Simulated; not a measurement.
Results of a calculation; reference values are marked as such.
Question: These are the eigenvalues of the occupied orbitals of an atom or ion with whole-number occupations (eV). Code: a radial shooting solver on a logarithmic mesh with Libxc functionals. Model: scalar-relativistic Kohn-Sham, LDA (Slater exchange, VWN5 correlation), spin-polarised, spherical densities, finite nucleus; Fermi nuclear charge, rms radius of each element as measured or else 0.836 A^(1/3) + 0.57 fm.

orbital  eigenvalue
1s        -135826.2
2s        -26387.85
2p        -21501.09
3s        -7121.184
3p        -5784.062
3d        -4731.474
4s        -2194.198
4p        -1757.232
4d        -1356.267
4f        -946.7006
5s        -817.7363
5p        -672.5565
5d        -528.2083

Which element is it, and in what charge state? The configuration may be excited. Open shells, if any, are filled with parallel spins first.

Answer: Z = 98, californium, charge +20: Cf20+ in [Xe] 4f14 5d10. The list shows which subshells hold electrons but not how many an open one holds; the 1s level, -4991.5 hartree, gives Z - s = 99.9 by -(Z - s)^2/2, which with screening and relativity narrows Z to a few neighbours, and the depths of the outer levels then fix element, charge and occupations together.

Cost: the run behind this needed 0.28 s on one thread (processor not recorded).
